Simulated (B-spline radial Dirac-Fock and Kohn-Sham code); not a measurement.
Calculated with an atomic code on a B-spline grid, using independent-particle photoionisation in a Dirac-Hartree-Slater potential with a Latter tail, all multipoles, thresholds from Dirac-Fock ΔSCF. Kinetic energies are from the vacuum level. Open shells are spread statistically over j, without multiplet splitting. Without correlation, outer binding energies are uncertain by a few eV, most for open f shells.

Q: A free atom or ion in its tabulated ground configuration is ionised with Al Kα (taken as 1486.9 eV) photons and gives these photoelectron lines. Identify it and assign the lines.

```csv
kinetic energy (eV),relative cross section
92.11,5.1
353.7,27.0
631.2,38.4
679.0,59.1
1046.0,78.4
1058.2,100.0
1127.0,2.5
1197.7,2.2
1260.2,7.9
1366.5,8.3
1375.9,12.3
1430.7,0.55
1453.1,0.42
1463.3,1.2
1482.0,0.056
1482.2,2.6
1483.2,3.3
```

A: Pu, [Rn] 5f6 7s2. Binding energies are hν less the kinetic energy: 4p1/2 1394.8 eV, 4p3/2 1133.2 eV, 4d3/2 855.7 eV, 4d5/2 807.9 eV, 4f5/2 440.9 eV, 4f7/2 428.7 eV, 5s 359.9 eV, 5p1/2 289.2 eV, 5p3/2 226.7 eV, 5d3/2 120.4 eV, 5d5/2 111.0 eV, 6s 56.23 eV, 6p1/2 33.82 eV, 6p3/2 23.64 eV, 7s 4.93 eV, 5f5/2 4.67 eV, 5f7/2 3.67 eV.

Q: A free atom or ion in its tabulated ground configuration is ionised with 1430 eV photons and gives these photoelectron lines. Identify it and assign the lines.

```
kinetic energy (eV)  relative cross section
              69.95                    33.5
              539.0                    77.6
              565.7                   100.0
              733.1                     1.4
              833.5                    0.90
              985.3                     5.7
             1133.0                     6.2
             1155.4                     9.6
             1300.1                    0.23
             1327.5                     9.2
             1330.4                     1.1
             1331.5                    11.7
             1369.3                    0.16
             1371.5                    0.24
```

A: Bh⁵⁺, [Rn] 5f14 6d2. Binding energies are hν less the kinetic energy: 4d5/2 1360.1 eV, 4f5/2 891.0 eV, 4f7/2 864.3 eV, 5s 696.9 eV, 5p1/2 596.5 eV, 5p3/2 444.7 eV, 5d3/2 297.0 eV, 5d5/2 274.6 eV, 6p1/2 129.9 eV, 5f5/2 102.5 eV, 6p3/2 99.56 eV, 5f7/2 98.48 eV, 6d3/2 60.67 eV, 6d5/2 58.52 eV.

Run time: one of the runs behind this took 4 s (wall time) on one thread of Intel Xeon 6975P-C (Granite Rapids). The host was shared with other jobs.
